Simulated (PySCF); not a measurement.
**Run times: thorium in even-tempered 15s11p5d4f**

Measured wall times of calculations with PySCF 2.14 in an even-tempered Gaussian basis (15 s from 71 bohr⁻², ratio 2.5; 11 p from 93 bohr⁻², ratio 2.5; 5 d from 340 bohr⁻², ratio 2.7; 4 f from 510 bohr⁻², ratio 2.7), with the spin-free X2C one-electron Hamiltonian (Gaussian nucleus), run from one Python driver. Hardware: 1 thread of Neoverse-N1 on a shared host, 1.3 GiB allowed. The two-electron integrals over 101 functions were computed once and kept in memory (0.33 CPU seconds with the set-up); the times below exclude them. Kohn-Sham runs start from converged Hartree-Fock orbitals.

Launch command (the driver calls PySCF for each step listed in the task file):

```bash
OMP_NUM_THREADS=1 python atomrun2.py TASK.json OUT
```

```tsv
species	step	iterations	wall time (s)
Th(83+) [He] 2s2 2p3	UHF with spin-orbit constants	1	3.8
Th(83+) [He] 2s2 2p3	LDA	4	0.55
Th(83+) [He] 2s2 2p3	PBE	3	0.55
Th(83+) [He] 2s2 2p3	PBE0	3	1
Th(83+) [He] 2s2 2p3	r2SCAN	3	1.4
Th(83+) [He] 2s2 2p3	PW91	3	0.55
Th(83+) [He] 2s2 2p3	MP2 (7 electrons)		1.1
Th(84+) [He] 2s2 2p2	UHF with spin-orbit constants	3	3.7
Th(84+) [He] 2s2 2p2	LDA	3	0.44
Th(84+) [He] 2s2 2p2	PBE	3	0.54
Th(84+) [He] 2s2 2p2	PBE0	3	1
Th(84+) [He] 2s2 2p2	r2SCAN	3	1.4
Th(84+) [He] 2s2 2p2	PW91	3	0.54
Th(84+) [He] 2s2 2p2	TPSS	3	1.4
Th(84+) [He] 2s2 2p2	MP2 (6 electrons)		1
Th(85+) [He] 2s2 2p1	UHF with spin-orbit constants	3	3.7
Th(85+) [He] 2s2 2p1	LDA	3	0.43
Th(85+) [He] 2s2 2p1	PBE	3	0.53
Th(85+) [He] 2s2 2p1	PBE0	3	1
Th(85+) [He] 2s2 2p1	r2SCAN	3	1.4
Th(85+) [He] 2s2 2p1	PW91	3	0.54
Th(85+) [He] 2s2 2p1	TPSS	3	1.4
Th(85+) [He] 2s2 2p1	MP2 (5 electrons)		1
```

Problem. Roughly how long does TPSS take for Th(83+) [He] 2s2 2p3 here?

Solution. About 1.4 s.

Peak memory of the process: 0.31 GiB. Times on a shared host vary from run to run.
